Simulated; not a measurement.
All-electron atom: Md80+ in [Ar] 3d3.

All-electron calculation, scalar-relativistic Kohn-Sham, PBE, spin-unpolarised, spherical densities, point nucleus. Program: a radial shooting solver on a logarithmic mesh with Libxc functionals.

Energy parts (Ry):
| part | energy |
|---|---|
| total | -55681.7020 |
| kinetic | 72064.1900 |
| electron-nucleus | -132600.2483 |
| Hartree | 5449.2328 |
| exchange-correlation | -594.8765 |

Orbitals (lengths in bohr, moments of r in powers of bohr):
| orbital | occ. | eigenvalue (Ry) | <r> |
|---|---|---|---|
| 1s | 2 | -11293.60 | 0.01176 |
| 2s | 2 | -2591.682 | 0.04912 |
| 2p | 6 | -2168.404 | 0.04715 |
| 3s | 2 | -993.2822 | 0.1227 |
| 3p | 6 | -874.1494 | 0.1272 |
| 3d | 3 | -798.7512 | 0.1146 |
| 4s | 0 | -513.0148 | 0.2352 |
| 4p | 0 | -466.3436 | 0.2465 |

The highest occupied level is 3d at -10867.6 eV. For comparison, the ionisation energy in NIST's Atomic Spectra Database is 11130 eV (theoretical). In exact Kohn-Sham theory the highest level is minus the ionisation energy, but local and semilocal functionals leave it too shallow, through self-interaction and a potential that decays too fast; potentials with the right tail come closer.

Beside tabulated values, note that spin-unpolarised runs miss the spin-polarisation part of the exchange energy of open shells, and scalar-relativistic runs lack spin-orbit coupling.

Cost: the calculation behind this took 0.09 s on one thread (processor not recorded).
